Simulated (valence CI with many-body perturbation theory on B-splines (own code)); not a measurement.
**E1 transitions of At III**

Computed by configuration interaction combined with many-body perturbation theory (CI+MBPT): five valence electrons over a frozen Dirac-Fock core [Xe] 4f14 5d10, radial functions for each j: 11 s, 11 p, 10 d, 8 f, 5 g, 2 h, with the one-electron correlation potential Σ1 (screened to all orders), the two-electron term Σ2, the three-electron term Σ3, Breit, model QED; selected single and double excitations, second order for the rest, scaled by the run's own slope (own B-spline code, finite nucleus).

No measured levels were compared; by estimate levels hold to about 250 cm⁻¹ or 0.2 % of their energy and the worst to 1 %, as in measured heavy ions of charge 2 to 7. Among the levels kept, up to 3100 cm⁻¹ of a level comes from second order outside the variational space, and about a tenth of that is noise between levels of different J, which matters for small intervals.

Lines 1 to 50 of 598 in falling wavelength, among levels below 193385 cm⁻¹, chosen from the strongest by gf and those to the six lowest levels. Wavelengths and rates use the calculated energies, so an error of 200 cm⁻¹ moves a line at 39360 Å by 7.9 % and its rate by three times that or more. Electric multipoles are in the length gauge, E1 and E2 with the static RPA response of the core. Weak lines are less certain than strong ones. Lines between different terms over intervals too small for the method are left out, as are lines whose strength nearly cancels. Where a level lies close to another of its J and parity, the split of strength between their lines is uncertain. The highest levels of a list are the least certain.

Levels are named by their leading jj configuration (3d3/2^4 stands for four electrons in 3d with j = 3/2), which in mixed levels can hold well under half, so a name can repeat and another be missing. Letters in brackets count levels of one name in rising energy.

| λ vac (Å) | Upper | Lower | A (s⁻¹) | log gf | Branch % |
| --- | --- | --- | --- | --- | --- |
| 39360 | (6s^2 6p1/2^2 8f5/2) J=5/2 | (6s^2 6p1/2 6p3/2 7d5/2) J=3/2 [b] | 3.96e+05 | -0.26 | 0.4 |
| 37170 | (6s^2 6p1/2^2 7g9/2) J=9/2 | (6s^2 6p1/2^2 8f7/2) J=7/2 | 6.92e+06 | 1.16 | 6.3 |
| 36870 | (6s^2 6p1/2^2 7g7/2) J=7/2 | (6s^2 6p1/2^2 8f7/2) J=7/2 | 2.54e+05 | -0.38 | 0.2 |
| 35600 | (6s^2 6p1/2^2 7g7/2) J=7/2 | (6s^2 6p1/2^2 8f5/2) J=5/2 | 7.64e+06 | 1.07 | 7.1 |
| 35370 | (6s^2 6p1/2^2 10p3/2) J=3/2 | (6s^2 6p1/2 6p3/2 7d5/2) J=5/2 [b] | 9.07e+05 | -0.17 | 1.3 |
| 35290 | (6s^2 6p1/2^2 10p3/2) J=3/2 | (6s^2 6p1/2^2 9d3/2) J=3/2 | 5.18e+05 | -0.41 | 0.7 |
| 34990 | (6s^2 6p1/2^2 10p1/2) J=1/2 | (6s^2 6p1/2^2 10s) J=1/2 | 4.50e+06 | 0.22 | 11.8 |
| 32390 | (6s^2 6p1/2^2 8f5/2) J=5/2 | (6s^2 6p1/2^2 9d5/2) J=5/2 | 4.07e+05 | -0.42 | 0.4 |
| 31870 | (6s^2 6p1/2^2 9p1/2) J=1/2 | (6s^2 6p1/2^2 8d3/2) J=3/2 | 4.57e+06 | 0.14 | 8.4 |
| 31400 | (6s^2 6p1/2^2 8f7/2) J=7/2 | (6s^2 6p1/2^2 9d5/2) J=5/2 | 5.98e+06 | 0.85 | 6.0 |
| 29490 | (6s^2 6p3/2^2 7p3/2) J=3/2 | (6s^2 6p1/2^2 10s) J=1/2 | 3.68e+05 | -0.72 | 0.2 |
| 29090 | (6s^2 6p1/2 6p3/2 7d5/2) J=9/2 | (6s^2 6p1/2^2 7f7/2) J=7/2 | 5.00e+05 | -0.20 | 0.1 |
| 27550 | (6s^2 6p3/2^2 7p3/2) J=3/2 | (6s^2 6p1/2 6p3/2 7d3/2) J=5/2 [b] | 8.23e+05 | -0.43 | 0.4 |
| 27330 | (6s^2 6p1/2 6p3/2 7d3/2) J=5/2 [b] | (6s^2 6p1/2^2 7f7/2) J=7/2 | 4.40e+05 | -0.53 | 0.0 |
| 26970 | (6s^2 6p1/2^2 8p1/2) J=1/2 | (6s^2 6p1/2^2 7d3/2) J=3/2 | 2.01e+06 | -0.36 | 1.5 |
| 26670 | (6s^2 6p1/2 6p3/2 8p1/2) J=5/2 | (6s^2 6p1/2 6p3/2 7d3/2) J=5/2 [b] | 5.42e+05 | -0.46 | 0.7 |
| 25850 | (6s^2 6p1/2^2 11s) J=1/2 | (6s^2 6p1/2^2 10p3/2) J=3/2 | 1.26e+07 | 0.40 | 4.4 |
| 25610 | (6s^2 6p1/2^2 10p3/2) J=3/2 | (6s^2 6p1/2^2 10s) J=1/2 | 9.11e+06 | 0.55 | 13.0 |
| 25370 | (6s^2 6p1/2^2 8f5/2) J=5/2 | (6s^2 6p1/2^2 9d3/2) J=3/2 | 1.15e+07 | 0.82 | 12.5 |
| 24800 | (6s^2 6p1/2^2 8f7/2) J=7/2 | (6s^2 6p1/2 6p3/2 7d5/2) J=5/2 [b] | 2.21e+06 | 0.21 | 2.2 |
| 24620 | (6s^2 6p1/2^2 9p3/2) J=3/2 | (6s^2 6p1/2^2 8d5/2) J=5/2 | 8.42e+06 | 0.49 | 9.4 |
| 24440 | (6s^2 6p1/2^2 6g7/2) J=7/2 | (6s^2 6p1/2^2 7f7/2) J=7/2 | 3.81e+05 | -0.56 | 0.2 |
| 24310 | (6s^2 6p1/2^2 6g9/2) J=9/2 | (6s^2 6p1/2^2 7f7/2) J=7/2 | 1.02e+07 | 0.95 | 4.7 |
| 24140 | (6s^2 6p1/2^2 10p3/2) J=3/2 | (6s^2 6p1/2 6p3/2 7d3/2) J=5/2 [b] | 9.84e+05 | -0.46 | 1.4 |
| 22810 | (6s^2 6p1/2^2 6g7/2) J=7/2 | (6s^2 6p1/2^2 7f5/2) J=5/2 | 1.28e+07 | 0.90 | 6.1 |
| 22590 | (6s^2 6p1/2 6p3/2 8p1/2) J=3/2 [a] | (6s^2 6p1/2 6p3/2 7d3/2) J=5/2 [a] | 3.19e+06 | -0.01 | 4.0 |
| 22550 | (6s^2 6p1/2 6p3/2 8p3/2) J=1/2 [a] | (6s^2 6p1/2 6p3/2 7d5/2) J=3/2 [a] | 3.15e+06 | -0.32 | 2.7 |
| 22370 | (6s^2 6p1/2 6p3/2 8p1/2) J=3/2 [b] | (6s^2 6p1/2 6p3/2 7d3/2) J=1/2 [b] | 7.04e+05 | -0.68 | 0.4 |
| 22220 | (6s^2 6p1/2 6p3/2 8p3/2) J=1/2 [b] | (6s^2 6p1/2 6p3/2 7d5/2) J=1/2 | 1.45e+06 | -0.67 | 0.7 |
| 22070 | (6s^2 6p1/2 6p3/2 8p3/2) J=3/2 [b] | (6s^2 6p1/2^2 9d5/2) J=5/2 | 1.36e+06 | -0.40 | 1.0 |
| 21770 | (6s^2 6p1/2 6p3/2 8p3/2) J=7/2 | (6s^2 6p1/2 6p3/2 7d5/2) J=7/2 [b] | 3.12e+05 | -0.75 | 0.2 |
| 21110 | (6s^2 6p1/2 6p3/2 8p1/2) J=3/2 [b] | (6s^2 6p1/2 6p3/2 7d3/2) J=3/2 [b] | 1.54e+06 | -0.38 | 0.8 |
| 20910 | (6s^2 6p1/2^2 9p3/2) J=3/2 | (6s^2 6p1/2^2 8d3/2) J=3/2 | 1.26e+06 | -0.48 | 1.4 |
| 20750 | (6s^2 6p1/2^2 8f5/2) J=5/2 | (6s^2 6p1/2^2 6g7/2) J=7/2 | 5.02e+06 | 0.29 | 5.4 |
| 20650 | (6s^2 6p1/2^2 9p1/2) J=1/2 | (6s^2 6p1/2^2 9s) J=1/2 | 1.01e+07 | 0.11 | 18.5 |
| 20430 | (6s^2 6p1/2^2 8f7/2) J=7/2 | (6s^2 6p1/2^2 6g9/2) J=9/2 | 4.31e+06 | 0.33 | 4.3 |
| 20350 | (6s^2 6p1/2^2 11s) J=1/2 | (6s^2 6p1/2^2 10p1/2) J=1/2 | 8.28e+06 | 0.01 | 2.9 |
| 20280 | (6s^2 6p1/2 6p3/2 8p1/2) J=5/2 | (6s^2 6p1/2 6p3/2 7d3/2) J=7/2 | 3.78e+06 | 0.15 | 4.8 |
| 20220 | (6s^2 6p1/2 6p3/2 8p3/2) J=1/2 [b] | (6s^2 6p1/2 6p3/2 7d5/2) J=3/2 [b] | 1.61e+06 | -0.70 | 0.8 |
| 20100 | (6s^2 6p1/2 6p3/2 7d5/2) J=5/2 [b] | (6s^2 6p1/2^2 7f7/2) J=7/2 | 1.17e+06 | -0.37 | 0.0 |
| 19510 | (6s^2 6p1/2 6p3/2 8p3/2) J=5/2 [b] | (6s^2 6p1/2 6p3/2 7d5/2) J=7/2 [b] | 2.90e+06 | 0.00 | 1.8 |
| 19010 | (6s^2 6p1/2^2 9d3/2) J=3/2 | (6s^2 6p1/2^2 7f5/2) J=5/2 | 1.02e+07 | 0.34 | 1.5 |
| 18840 | (6s^2 6p1/2 6p3/2 8p3/2) J=3/2 [a] | (6s^2 6p1/2 6p3/2 7d5/2) J=5/2 [a] | 4.94e+06 | 0.02 | 3.0 |
| 18820 | (6s^2 6p1/2 6p3/2 8p3/2) J=1/2 [c] | (6s^2 6p1/2 6p3/2 7d5/2) J=1/2 | 1.99e+06 | -0.68 | 1.0 |
| 18700 | (6s^2 6p1/2^2 8f7/2) J=7/2 | (6s^2 6p1/2 6p3/2 7d3/2) J=5/2 [b] | 3.05e+06 | 0.11 | 3.1 |
| 18590 | (6s^2 6p1/2 6p3/2 8p3/2) J=3/2 [b] | (6s^2 6p1/2 6p3/2 7d5/2) J=5/2 [b] | 2.38e+06 | -0.31 | 1.8 |
| 18020 | (6s^2 6p1/2^2 8p3/2) J=3/2 | (6s^2 6p1/2^2 7d5/2) J=5/2 | 8.05e+06 | 0.20 | 6.5 |
| 17950 | (6s^2 6p1/2^2 8f7/2) J=7/2 | (6s^2 6p1/2 6p3/2 7d5/2) J=9/2 | 6.58e+05 | -0.59 | 0.7 |
| 17930 | (6s^2 6p1/2 6p3/2 8p1/2) J=3/2 [b] | (6s^2 6p1/2 6p3/2 7d3/2) J=5/2 [b] | 1.76e+06 | -0.47 | 0.9 |
| 17530 | (6s^2 6p1/2 6p3/2 8p3/2) J=5/2 [b] | (6s^2 6p1/2 6p3/2 7d5/2) J=5/2 [b] | 1.44e+06 | -0.40 | 0.9 |

Time and hardware: the run behind this took 10 min of wall time on one thread of Intel Xeon at 2.3 GHz. The host was shared with other jobs, which can slow a run.
